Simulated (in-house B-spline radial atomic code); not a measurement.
The outermost shell (largest non-relativistic mean radius) with and without relativity; Dirac values are averaged over j. Computed with an all-electron radial atomic-structure program (B-spline basis): non-relativistic Hartree-Fock and Dirac-Hartree-Fock, averages of the configuration (point nuclei without relativity, finite nuclei with it).

```csv
ion,configuration,outermost shell,radius non-relativistic (bohr),radius Dirac (bohr),radius change (%),level non-relativistic (eV),level Dirac (eV),spin-orbit splitting (eV)
C+,[He] 2s2 2p1,2s,1.4755,1.4748,-0.050969,-31.396,-31.413,-
Sr+,[Kr] 5s1,5s,4.1152,4.0538,-1.4926,-10.310,-10.466,-
Nb+,[Kr] 4d4,4d,2.0079,2.0354,1.3711,-13.749,-13.502,0.14774
Ba+,[Xe] 6s1,6s,4.6929,4.539,-3.2785,-9.082,-9.3925,-
Ta+,[Xe] 4f14 5d3 6s1,6s,3.5421,3.229,-8.8381,-12.259,-13.698,-
Ir+,[Xe] 4f14 5d7 6s1,6s,3.1837,2.828,-11.174,-13.721,-15.934,-
Pt+,[Xe] 4f14 5d9,5d,1.5914,1.6224,1.9511,-20.405,-19.522,1.5028
Pu+,[Rn] 5f6 7s1,7s,4.6254,4.0062,-13.388,-9.234,-10.737,-
Md+,[Rn] 5f13 7s1,7s,4.3671,3.6536,-16.339,-9.768,-11.767,-
No+,[Rn] 5f14 7s1,7s,4.3361,3.6073,-16.807,-9.836,-11.919,-
Bh+,[Rn] 5f14 6d4 7s2,7s,3.4868,2.7757,-20.394,-12.774,-17.138,-
```

Run times: 22 timed runs behind this needed 0.03 to 2.7 s of wall time each (median 0.55 s), on one thread (processor not recorded).
